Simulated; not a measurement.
The radium ion Ra78+, 10 electrons, occupied as [Ne].

Method: non-relativistic Kohn-Sham, PBE, spin-polarised, spherical densities, point nucleus; relativity is left out, which matters for an element this heavy; computed with a radial shooting solver on a logarithmic mesh with Libxc functionals.

Energy parts (eV):
| part | energy |
|---|---|
| total | -400839.23 |
| kinetic | 400827.08 |
| electron-nucleus | -821849.48 |
| Hartree | 24196.56 |
| exchange-correlation | -4013.38 |

Orbitals (lengths in bohr, moments of r in powers of bohr; <r^-3> diverges for s and p1/2; r(max) is where P^2 peaks):
| orbital | occ. | eigenvalue (eV) | <r> | <r^-3> | r(max) | <r^4> |
|---|---|---|---|---|---|---|
| 1s | 2 | -99090.86 | 0.01718 | - | 0.01141 | 3.906e-07 |
| 2s | 2 | -22774.55 | 0.07091 | - | 0.06130 | 0.00005694 |
| 2p | 6 | -22348.92 | 0.05975 | 25260 | 0.04741 | 0.00003502 |
| 3s | 0 | -9775.195 | 0.1636 | - | 0.1573 | 0.001327 |
| 3p | 0 | -9626.821 | 0.1535 | 7023 | 0.1464 | 0.001097 |

The highest occupied level is 2p at -22349 eV. The electron density at the nucleus is 4.785e+05 e/bohr^3. Summed over all electrons, <r^2> = 0.03835 bohr^2, which gives a Langevin (diamagnetic) susceptibility term of -0.0304 x 10^-6 cm^3/mol. Virial ratio -V/T = 2.00003. The density falls to 0.001 e/bohr^3 at r = 0.28 bohr.

Timing: the run behind this needed 0.07 s of wall time on one thread (processor not recorded).
